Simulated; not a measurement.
Neutral praseodymium, configuration [Xe] 4f3 6s2 (the NIST ground configuration). All-electron calculation, scalar-relativistic Kohn-Sham, BP86, spin-polarised, spherical densities, point nucleus; open shells are filled with parallel spins first (spin-orbit coupling, left out, can overturn this in heavy ions). Program: a radial shooting solver on a logarithmic mesh with Libxc functionals.

Radial electron density D(r) = 4 pi r^2 rho(r):

r (bohr),D(r) (e/bohr),spin D(r)
0.002146,10.29,0.0000253
0.002932,16.46,0.0000400
0.004005,25.44,0.0000607
0.005428,37.21,0.0000859
0.007415,51.70,0.000112
0.01013,66.12,0.000128
0.01384,76.00,0.000113
0.01876,77.26,0.0000507
0.02562,71.34,-0.0000623
0.03501,68.88,-0.000234
0.04744,80.91,-0.000657
0.06481,99.57,-0.00204
0.08855,97.70,-0.00432
0.121,78.20,0.00184
0.1639,79.90,0.0560
0.224,87.57,0.266
0.306,56.17,0.784
0.418,32.76,1.64
0.5665,38.78,2.42
0.774,28.17,2.54
1.057,13.05,1.99
1.445,8.546,1.16
1.958,4.831,0.485
2.675,1.683,0.161
3.654,0.7684,0.0529
4.952,0.4567,0.00679
6.765,0.1461,-0.00399
9.242,0.01766,-0.00112
12.63,0.0007070,-0.0000711

D(r) has 4 maxima, at r = 0.0168, 0.0743, 0.208, 0.580 bohr, and minima at 0.0323, 0.137, 0.421 bohr, inside which lie 1.96, 11.13, 29.01 electrons.

Time and hardware: the run behind this took 0.29 s of wall time on one thread (processor not recorded).
